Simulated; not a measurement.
Reactions of `[SiH3]CSSS`.

Calculated with an electronic-structure code (gas phase, PBE0-D4/def2-TZVP geometries, no zero-point term in ΔE). CCSD(T)/CBS adds triple-zeta CCSD(T) − MP2 to the extrapolated MP2 energy (def2 sets, frozen cores). This one scheme is used for every species. Functionals use def2-TZVPP. def2 core potentials past Kr. For Br, Ga, I, In, Sb outer-core shells are correlated without core-valence functions, which leaves a few kJ/mol of doubt a bond. Scalar relativity is left out up to krypton. Each species was taken in one conformer, which may not be the lowest.

| reaction | PBE-D4 (eV) | r2SCAN-D4 (eV) |
| --- | --- | --- |
| `[SiH3]CSSS` + `C[NH][AlH][F]` → `C[N]([SiH3])[AlH][F]` + `CSSS` | -0.50 | -0.58 |
| `[SiH3]CSSS` + `[OH][In]([SH])[Br]` → `[SiH3][O][In]([SH])[Br]` + `CSSS` | -0.93 | -1.09 |
| `[SiH3]CSSS` + `ClCI` → `[SiH3]C(Cl)I` + `CSSS` | -0.02 | -0.04 |
| `[SiH3]CSSS` + `C#CC` → `CC#C[SiH3]` + `CSSS` | -0.48 | -0.54 |
| `[SiH3]CSSS` + `[OH][SbH2]` → `[SiH3]C[O][SbH2]` + `SSS` | 0.76 | 0.77 |
| `[SiH3]CSSS` + `[OH][Ga]([Cl])[Cl]` → `[SiH3][O][Ga]([Cl])[Cl]` + `CSSS` | -0.91 | -1.06 |
| `[SiH3]CSSS` + `SC1CO1` → `[SiH3]SC1CO1` + `CSSS` | -0.69 | -0.72 |

(1) Give the CCSD(T)/CBS values in the same order. (An estimate is asked.)

Largest T1 diagnostic: 0.014, for `[OH][SbH2]`.

Results:

(1) The calculation gave: -0.58, -1.13, -0.06, -0.47, 0.78, -1.08, -0.67 eV.

Wall times of runs on species here (5 to 12 atoms): PBE-D4/def2-TZVPP single point (17 runs), 0.7 to 5.5 s each; PBE0-D4/def2-TZVP vibrational analysis (12 runs), 19 s to 3.9 min each. They ran on 2 to 4 threads of various AMD EPYC and Arm Neoverse processors (where recorded). Some hosts were shared, so the times are rough. The program was a development build.
